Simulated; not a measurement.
Cf LXIX, 30 electrons, occupied as [Ar] 3d10 4s2.

Method: Dirac Kohn-Sham, PBE, spin-unpolarised, spherical densities, point nucleus; computed with a radial shooting solver on a logarithmic mesh with Libxc functionals.

Energy parts (hartree):
part                       energy
total                 -28864.4836
kinetic                37862.5601
electron-nucleus      -70629.8940
Hartree                 4264.5202
exchange-correlation    -361.6699

Orbitals (lengths in bohr, moments of r in powers of bohr; <r^-3> diverges for s and p1/2; r(90%) holds 90 % of the orbital's charge):
| orbital | occ. | eigenvalue (hartree) | r(90%) | <1/r> | <r^-3> | <r> |
|---|---|---|---|---|---|---|
| 1s1/2 | 2 | -5145.278 | 0.0231 | 139.0 | - | 0.01236 |
| 2s1/2 | 2 | -1116.533 | 0.0811 | 35.72 | - | 0.05095 |
| 2p1/2 | 2 | -1084.769 | 0.0698 | 35.53 | - | 0.04088 |
| 2p3/2 | 4 | -889.9201 | 0.0844 | 24.60 | 44850 | 0.05191 |
| 3s1/2 | 2 | -400.2870 | 0.193 | 13.13 | - | 0.1310 |
| 3p1/2 | 2 | -386.4806 | 0.185 | 13.00 | - | 0.1224 |
| 3p3/2 | 4 | -338.7546 | 0.210 | 10.10 | 12070 | 0.1407 |
| 3d3/2 | 4 | -318.6103 | 0.186 | 9.966 | 2170 | 0.1205 |
| 3d5/2 | 6 | -309.1190 | 0.193 | 9.424 | 1608 | 0.1259 |
| 4s1/2 | 2 | -199.1957 | 0.367 | 6.366 | - | 0.2585 |

The highest occupied level is 4s1/2 at -5420.4 eV. Summed over all electrons, <r^2> = 0.5198 bohr^2, which gives a Langevin (diamagnetic) susceptibility term of -0.412 x 10^-6 cm^3/mol. The density falls to 0.001 e/bohr^3 at r = 0.65 bohr. For comparison, the ionisation energy in NIST's Atomic Spectra Database is 5430 eV (theoretical). In exact Kohn-Sham theory the highest level is minus the ionisation energy, but local and semilocal functionals leave it too shallow, through self-interaction and a potential that decays too fast; potentials with the right tail come closer.

Run time: the run behind this took 0.08 s of wall time on one thread (processor not recorded).
